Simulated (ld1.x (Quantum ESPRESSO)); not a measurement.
**What one change does to a pseudopotential (U, TM)**

ld1.x (Quantum ESPRESSO) 7.5 input, shortened:

```
&input
   title='U', zed=92., rel=1, dft='PBE', iswitch=3,
   config='[Rn] 5f3 6d1 7s1.75 7p0.25'
 /
 &inputp
   pseudotype=2, tm=.true., lloc=2,
   nlcc=.true., rcore=0.60
 /
4
7S  1  0   1.75   0.00  3.25  3.25  0.0
7P  2  1   0.25   0.00  4.15  4.15  0.0
5F  4  3   3.00   0.00  1.15  1.15  0.0
6D  3  2   1.00   0.00  3.70  3.70  0.0
 &test
   configts(1)='5f3 6d1 7s1.75 7p0.25'
 /
```

All-electron outer shells of the reference configuration (PBE, scalar-relativistic, ld1.x):

| shell | level (eV) | outermost node (bohr) | outermost maximum (bohr) |
| --- | --- | --- | --- |
| 6s | -48.23 | 0.78 | 1.35 |
| 6p | -23.60 | 0.89 | 1.61 |
| 7s | -4.46 | 1.75 | 3.46 |
| 5f | -3.70 | 0.44 | 1.05 |
| 6d | -2.61 | 1.07 | 2.41 |
| 7p | -1.33 | 2.21 | 4.97 |

Change: wave 5f (bound): rc 1.15 bohr becomes 5f (bound): rc 1.42 bohr.

Cutoffs: the cutoffs (Ry, on a coarse ladder) from which the occupation-weighted sum of valence levels, in a spherical-Bessel basis at the reference potential, stays within 10 and 1 mRy of its value at 400 Ry; they do not see the model core or the augmentation charge, which bear on the density cutoff. Errors are all-electron minus pseudo energies relative to the spin-unpolarised reference configuration.

Problem. What does the change do?

Solution. The potential gets softer (140 Ry and 160 Ry → 110 Ry and 120 Ry); both files keep a bound ghost (s); the errors of the 7 common tests hardly move. A larger radius leaves more room for a smooth pseudo-wave, so fewer plane waves are needed.

| quantity | base | changed |
| --- | --- | --- |
| cutoff, loose | 140 Ry | 110 Ry |
| cutoff, tight | 160 Ry | 120 Ry |
| loose cutoff by channel (10 mRy a level) | s 6 Ry, p 6 Ry, f 120 Ry, d 8 Ry | s 6 Ry, p 6 Ry, f 100 Ry, d 8 Ry |
| bound ghosts | s | s |
| error for 5f3 6d1 7s2 7p0, meV [ΔE -0.78 eV] | -0.3 | -0.3 |
| error for 5f3 6d1 7s1 7p0, meV [ΔE 5.93 eV] | -11 | -11 |
| error for 5f3 6d1 7s0 7p0, meV [ΔE 17.98 eV] | -59 | -59 |
| error for 5f4 6d1 7s0 7p0, meV [ΔE 7.19 eV] | -583 | -579 |
| error for 5f2 6d0 7s0 7p0, meV [ΔE 68.80 eV] | -1783 | -1780 |
| error for 5f3 6d1 7s1 7p1, meV [ΔE 2.41 eV] | -4.3 | -4.3 |
| error for 5f3 6d0 7s2 7p1, meV [ΔE 0.82 eV] | -19 | -19 |
| s: phases at 4.52 bohr within 0.05 rad from the reference energy up to (Ry; the scan ends near 5) | 1.2 | 1.2 |
| p: phases at 4.52 bohr within 0.05 rad from the reference energy up to (Ry; the scan ends near 5) | 0.0 | 0.0 |
| d: phases at 4.52 bohr within 0.05 rad from the reference energy up to (Ry; the scan ends near 5) | 0.8 | 0.8 |
| f: phases at 4.52 bohr within 0.05 rad from the reference energy up to (Ry; the scan ends near 5) | 0.6 | 0.6 |

 A true bound ghost makes a file unfit for plane-wave use even where its test errors are small: the radial tests pick states by their node count and pass the ghost by.

The phases are scanned on a grid, which can step over a narrow ghost, so a range of agreement may be shorter than given.

Cost: two timed runs behind this took 1.9 s of wall time each, on one thread (processor not recorded).
